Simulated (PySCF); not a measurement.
Molecule: `FC(F)(F)C(F)(F)Cl`, C$_{2}$ClF$_{5}$.

Numbering as in the mapped SMILES `[F:1][C:2]([F:3])([F:4])[C:5]([F:6])([F:7])[Cl:8]`.

Spin–spin couplings on one PBE0-D3(BJ)/def2-SVP geometry, PySCF, gas phase, non-relativistic, equivalent pairs averaged; isotopes 13C, 19F; basis pcJ-1.

**Question.** How do the couplings (Hz) change with the functional? Times are CPU seconds on shared hosts with different chips, so compare them loosely.

**Answer.** 
| functional | functions | 1J(C5,F6) | 1J(F1,C2) | 1J(C2,C5) | 2J(F6,F7) | 2J(F1,F3) | 2J(F1,C5) | 2J(C2,F6) | core-s |
| --- | --- | --- | --- | --- | --- | --- | --- | --- | --- |
| HF | 220 | -242.2 | -214.7 | 144.0 | 309.6 | 246.0 | 57.9 | 49.8 | 32 |
| LDA | 220 | -392.1 | -373.1 | 84.3 | 34.3 | -21.7 | 40.9 | 31.7 | 16 |
| PBE | 220 | -404.7 | -387.5 | 98.4 | 54.5 | -0.1 | 46.8 | 37.2 | 29 |
| KT2 | 220 | -410.9 | -399.2 | 89.2 | 18.8 | -42.4 | 40.1 | 32.1 | 38 |
| B3LYP | 220 | -375.7 | -355.9 | 106.0 | 114.3 | 55.6 | 47.9 | 39.0 | 42 |
| PBE0 | 220 | -367.4 | -348.4 | 103.8 | 125.9 | 65.4 | 47.6 | 38.9 | 53 |
| B97-2 | 220 | -362.4 | -345.8 | 102.4 | 101.4 | 44.4 | 45.0 | 36.1 | 44 |
| BHandHLYP | 220 | -327.8 | -305.9 | 116.8 | 193.6 | 130.5 | 51.1 | 42.9 | 56 |
| CAM-B3LYP | 220 | -358.6 | -339.9 | 105.6 | 131.3 | 67.1 | 47.5 | 38.5 | 66 |

Hardware used for the timed runs behind this: one thread of Intel Xeon Platinum 8488C (where recorded). Some machines were shared with other jobs.
